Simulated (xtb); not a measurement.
xtb input (GFN2-xTB):

```bash
xtb mol.xyz --gfn 2 --sp --chrg 1 --uhf 2
```
mol.xyz:
```
3

C     -0.00000000    -0.00000000    -0.51434260
O      0.00000000     0.00000000     0.58709749
H     -0.00000000    -0.00000000    -1.61072432
```

End of the output:

```
         :::::::::::::::::::::::::::::::::::::::::::::::::::::
         ::                     SUMMARY                     ::
         :::::::::::::::::::::::::::::::::::::::::::::::::::::
         :: total energy              -5.849835247425 Eh    ::
         :: gradient norm              0.255868898297 Eh/a0 ::
         :: HOMO-LUMO gap              0.000000000000 eV    ::
         ::.................................................::
         :: SCC energy                -5.950179011950 Eh    ::
         :: -> isotropic ES            0.172947078358 Eh    ::
         :: -> anisotropic ES         -0.014114967126 Eh    ::
         :: -> anisotropic XC          0.000657739000 Eh    ::
         :: -> dispersion             -0.000267526422 Eh    ::
         :: repulsion energy           0.100343764525 Eh    ::
         :: add. restraining           0.000000000000 Eh    ::
         :: total charge               1.000000000000 e     ::
         :::::::::::::::::::::::::::::::::::::::::::::::::::::

           -------------------------------------------------
          |                Property Printout                |
           -------------------------------------------------

    * Orbital Energies and Occupations

         #    Occupation            Energy/Eh            Energy/eV
      -------------------------------------------------------------
         1        2.0000           -1.1290776             -30.7238
         2        2.0000           -0.9747538             -26.5244
         3        2.0000           -0.9520916             -25.9077
         4        2.0000           -0.9520916             -25.9077
         5        1.0000           -0.8809040             -23.9706
         6        0.5000           -0.5956407             -16.2082 (HOMO)
         7        0.5000           -0.5956407             -16.2082 (LUMO)
         8                         -0.2493448              -6.7850
         9                          0.8399816              22.8571
      -------------------------------------------------------------
                  HL-Gap            0.0000000 Eh            0.0000 eV
             Fermi-level           -0.7560692 Eh          -20.5737 eV

     #   Z          covCN         q      C6AA      α(0)
     1   6 C        1.779     0.235    25.747     8.202
     2   8 O        0.856     0.295    11.691     4.584
     3   1 H        0.924     0.470     0.368     0.949

 Mol. C6AA /au·bohr⁶  :         82.139318
 Mol. C8AA /au·bohr⁸  :       1987.723390
 Mol. α(0) /au        :         13.735177
Note: The following floating-point exceptions are signalling: IEEE_DENORMAL
normal termination of xtb

Wiberg/Mayer (AO) data.
largest (>0.10) Wiberg bond orders for each atom

 ---------------------------------------------------------------------------
     #   Z sym  total        # sym  WBO       # sym  WBO       # sym  WBO
 ---------------------------------------------------------------------------
     1   6 C    2.947 --     2 O    2.381     3 H    0.565
     2   8 O    2.525 --     1 C    2.381     3 H    0.143
     3   1 H    0.709 --     1 C    0.565     2 O    0.143
 ---------------------------------------------------------------------------

Topologies differ in total number of bonds
Writing topology from bond orders to xtbtopo.mol

molecular dipole:
                 x           y           z       tot (Debye)
 q only:        0.000       0.000      -1.332
   full:       -0.000       0.000      -1.466       3.725
molecular quadrupole (traceless):
                xx          xy          yy          xz          yz          zz
 q only:       -2.471       0.000      -2.471       0.000       0.000       4.941
  q+dip:       -3.377       0.000      -3.377      -0.000       0.000       6.754
   full:       -2.935      -0.000      -2.935      -0.000       0.000       5.871

           -------------------------------------------------
          | TOTAL ENERGY               -5.849835247425 Eh   |
          | GRADIENT NORM               0.255868898297 Eh/α |
          | HOMO-LUMO GAP               0.000000000000 eV   |
           -------------------------------------------------

------------------------------------------------------------------------
------------------------------------------------------------------------
 total:
 SCF:
```
